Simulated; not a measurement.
Question: Isoelectronic series with 28 electrons, all held in the configuration [Ar] 3d8 4s2, which need not be the ground one along the series. Calculated with a radial shooting solver on a logarithmic mesh with Libxc functionals: scalar-relativistic Kohn-Sham, PBE, spin-polarised, spherical densities, point nucleus; open shells are filled with parallel spins first (spin-orbit coupling, left out, can overturn this in heavy ions). Total energies (hartree) and orbital eigenvalues (Ry):

ion,E (hartree),4s down,4s up,3d down
Ni,-1520.57349,-0.40148,-0.42704,-0.57269
As5+,-2251.35955,-5.66930,-5.71573,-9.46811
Sr10+,-3139.38349,-14.59368,-14.65743,-24.69311
Tc15+,-4187.07988,-26.93358,-27.01423,-45.72054
Cd20+,-5398.04513,-42.68305,-42.78070,-72.43686
I25+,-6776.74493,-61.89498,-62.00999,-104.8081
Ce30+,-8328.5403,-84.65528,-84.78821,-142.8300
Eu35+,-10059.7989,-111.0775,-111.2291,-186.5133
Er40+,-11978.0670,-141.3033,-141.4745,-235.8785
Ta45+,-14092.3077,-175.5062,-175.6981,-290.9530
Pt50+,-16413.2293,-213.8978,-214.1118,-351.7696
Bi55+,-18953.7414,-256.7365,-256.9742,-418.3659
Ra60+,-21729.6052,-304.3409,-304.6042,-490.7830
Np65+,-24760.3837,-357.1086,-357.3999,-569.0653
Cf70+,-28070.8879,-415.5456,-415.8678,-653.2592
Lr75+,-31693.4752,-480.3111,-480.6677,-743.4113

Estimate the row of Hs80+.

Answer: E (hartree) -35671.9201; 4s down -552.2927; 4s up -552.6883; 3d down -839.5666.

Time and hardware: 17 timed runs behind this took 0.17 to 0.2 s of wall time each (median 0.19 s), on one thread (processor not recorded).
